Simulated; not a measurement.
`[NH2][Al]([F])[SiH3]` + `C=[CH][Al]([Cl])[Cl]` → `C=[CH][Al]([F])[SiH3]` + `[NH2][Al]([Cl])[Cl]`  (redistribution)

Calculated with an electronic-structure code (gas phase, PBE0-D4/def2-TZVP geometries, no zero-point term in ΔE). CCSD(T)/CBS is the MP2 limit (def2-TZVPP, def2-QZVPP) plus CCSD(T) − MP2 in def2-TZVPP, frozen cores. DFT in def2-TZVPP. One conformer a species, not always the lowest.

```
          level  ΔE (eV)
      r2SCAN-D4     0.08
        ωB97M-V     0.08
CCSD/def2-TZVPP     0.07
  HF/def2-QZVPP     0.07
```

What does CCSD(T)/CBS give? (An estimate is asked.)

The program gave: +0.08 eV. The listed levels differ from it by 0.00, 0.00, -0.01, -0.01 eV.

Largest T1 diagnostic among the species: 0.013.

CCSD(T)/CBS has its own doubt, a few kJ/mol and more with outer-core shells, so smaller differences from it don't rank the levels.

Wall-clock times of runs on species here: PBE0-D4/def2-TZVP vibrational analysis (3 runs), 55 s to 4.3 min each. They ran on 2 threads of Arm Neoverse V2 (where recorded). Some shared hosts; development build.
